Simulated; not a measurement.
Mulliken charges of CH4MgOS (`C[O][Mg][SH]`) from r2SCAN/def2-TZVPP (PBE0-D4/def2-TZVP geometry).

```json
{"atom": "C1", "x (Å)": "0.865", "y (Å)": "1.555", "z (Å)": "0.080", "charge (e)": "0.058"}
{"atom": "O2", "x (Å)": "0.311", "y (Å)": "0.299", "z (Å)": "-0.033", "charge (e)": "-0.676"}
{"atom": "Mg3", "x (Å)": "-0.395", "y (Å)": "-1.301", "z (Å)": "-0.177", "charge (e)": "0.905"}
{"atom": "S4", "x (Å)": "-1.292", "y (Å)": "-3.391", "z (Å)": "-0.374", "charge (e)": "-0.483"}
{"atom": "H5", "x (Å)": "0.289", "y (Å)": "2.305", "z (Å)": "-0.479", "charge (e)": "0.031"}
{"atom": "H6", "x (Å)": "0.904", "y (Å)": "1.889", "z (Å)": "1.127", "charge (e)": "0.031"}
{"atom": "H7", "x (Å)": "1.893", "y (Å)": "1.581", "z (Å)": "-0.307", "charge (e)": "0.031"}
{"atom": "H8", "x (Å)": "-2.483", "y (Å)": "-2.994", "z (Å)": "0.108", "charge (e)": "0.103"}
```

Question: By hand: the dipole of these point charges (1 e Å = 4.8032 D).

Answer: Σ q r = (-0.054, 0.219, 0.069) e Å, of length 0.236 e Å = 1.13 D.

Question: How does the dipole of the full density compare? (Best estimate.)

Answer: The calculation gave: (-0.019, 0.254, 0.066) e Å, 1.26 D; the point charges give 0.90 times that, at 10° from its direction.

Point charges leave out the atoms' own dipoles, such as those of lone pairs, and Mulliken's split depends on the basis, so the close match here is no proof of good charges.

Wall-clock times of runs on this molecule (8 atoms): PBE0-D4/def2-TZVPP single point, 1.5 s; PBE0-D4/def2-TZVP relaxation, 14 s; PBE0-D4/def2-TZVP vibrational analysis, 52 s. They ran on 2 threads (processor not recorded). The program was a development build.
